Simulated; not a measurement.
Gas-phase electronic energies from the program, PBE0-D4/def2-TZVP geometries. CCSD(T)/CBS is the MP2 limit (def2-TZVPP, def2-QZVPP) plus CCSD(T) − MP2 in def2-TZVPP, frozen cores. DFT in def2-TZVPP. Elements past krypton have def2 core potentials. For Ga, Sn outer-core shells are correlated without core-valence functions, which leaves a few kJ/mol of doubt a bond. Scalar relativity is left out up to krypton. Each species was taken in one conformer, which may not be the lowest. Close contacts that the SMILES don't draw, and that count in the energies: Ga···O 2.24 Å in `O[SiH2][CH2][GaH2]`.

Reaction (redistribution): `[CH3][SnH2][SiH3]` + `O[SiH2][CH2][GaH2]` → `[CH3][SnH2][SiH2]O` + `[SiH3][CH2][GaH2]`

```tsv
level	ΔE (kcal/mol)
B2PLYP	9.8
HF/def2-QZVPP	8.2
SCS-MP2/def2-QZVPP	10.0
CCSD/CBS(def2)	10.1
```

**Question.** What does CCSD(T)/CBS give? (Best estimate.)

**Answer.** The program gave: +10.5 kcal/mol. The listed levels differ from it by -0.7, -2.3, -0.5, -0.4 kcal/mol.

Largest T1 diagnostic among the species: 0.012.

From PBE to PBE0 (25 % exact exchange), in def2-TZVPP and without D4, ΔE moves by +0.9 kcal/mol. In def2-TZVPP, CCSD(T) changes the Hartree–Fock value by +2.8 kcal/mol (the triples alone add +0.4 kcal/mol) and MP2 changes it by +2.8 kcal/mol. The D4 term adds +0.9 kcal/mol with B3LYP and +0.4 kcal/mol with PBE0; it sums over pairs of atoms, weighted by their polarisabilities, and B3LYP, whose exchange is more repulsive, gets the larger term.

B3LYP here is the variant with VWN-RPA as its local correlation; programs differ in this.

CCSD(T)/CBS has its own doubt, a few kJ/mol and more with outer-core shells, so smaller differences from it don't rank the levels.

Wall times of runs on species here (10 to 12 atoms): PBE0-D4/def2-TZVPP single point (4 runs), 2.7 to 5.5 s each on 2 to 4 threads; CCSD(T)/def2-TZVPP single point (4 runs), 3.8 s to 4.3 min each on 2 to 4 threads, plus one NVIDIA H100 GPU for one of the runs. They ran on AMD EPYC 7R13 or Arm Neoverse V1 (where recorded). Some hosts and some GPUs were shared with other jobs. The program was a development build.
